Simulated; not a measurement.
The gradient vanishes at this geometry of SiH2(Me)2 (point group C1, close to Cs).

```xyz
11

Si     0.0496    -0.5522    -0.4746
C      1.4784     0.5987    -0.0443
C     -1.5273    -0.1005     0.4739
H      0.4466    -1.9650    -0.1628
H     -0.2056    -0.4871    -1.9516
H      1.7119     0.5500     1.0296
H      1.2300     1.6418    -0.2902
H      2.3866     0.3265    -0.6010
H     -1.3666     0.7877     1.1023
H     -1.8469    -0.9211     1.1310
H     -2.3564     0.1213    -0.2121
```
Charge 0, spin multiplicity 1.

Q: Minimum or saddle, according to PBE/def2-TZVP, restricted as run?

A: First-order saddle, 159i cm⁻¹. Harmonic wavenumbers (cm⁻¹): 159i, 168, 210, 451, 600, 634, 651, 708, 820, 829, 860, 888 (the lowest ones). The lowest imaginary mode moves mainly H11, H10, H9. Stepping along it and relaxing lowers the energy by 5.82 kJ/mol: the bonds are kept (that point against this one: another conformation, C–Si–C–H torsions 60/180° against 2/60/118/122/180°), and the point group is then C2v (minimum).
